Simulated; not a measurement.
Input (r2SCAN0/def2-TZVPD):

Input:
```yaml
crystal:
  periodic: [false, false, false]
  atoms:
    - {symbol: Ge, position_ang: [-0.00117794, -0.00066181, 0.04572453]}
    - {symbol: H, position_ang: [-0.00593603, -1.32670919, -0.75158690]}
    - {symbol: H, position_ang: [0.04363002, 1.34788725, -0.71159804]}
basis:
  gaussian:
    orbitals: def2-TZVPD
hamiltonian:
  xc: {name: r2SCAN0}
magnetization: {spin_polarized: true, initial_magnetization: 2}
output: {forces: true}
```

End of the output:

```
integrals: 0.01 GiB planned
528 factors; their error is unknown
mean field: 0.25 GiB planned
mean field evaluation 1: about -56546.9131 eV, gradient 8.0e0 eV
mean field evaluation 2: about -56547.1179 eV, gradient 6.4e0 eV
mean field evaluation 4: about -56547.2016 eV, gradient 3.3e-1 eV
mean field evaluation 8: about -56547.4373 eV, gradient 1.2e-2 eV
mean field -56547.43734355 eV, -2078.0799931457 hartree, gradient 5.5e-5 eV, S^2 2.004250; 0 other end points of the search recorded, 0 dependent functions left out
the calculation of the forces begins
reference -56547.43735094 eV, -2078.0799934175 hartree; 18, 16 occupied and 54, 56 virtual orbitals, 528 factors
Total energy: -56547.43735094 eV, -2078.0799934175 hartree
Atom 0 at    -0.001178    -0.000662     0.045725 Å, force     0.007170     0.004029    -0.278328 eV/Å
Atom 1 at    -0.005936    -1.326709    -0.751587 Å, force     0.000819     0.235635     0.142717 eV/Å
Atom 2 at     0.043630     1.347887    -0.711598 Å, force    -0.007989    -0.239664     0.135611 eV/Å
Dipole moment:    -0.000246    -0.000138     0.009546 e Å
```

This is an excited triplet: at this geometry the singlet lies 0.53 eV lower at CCSD(T)/CBS(aug-cc-pVTZ,aug-cc-pVQZ).
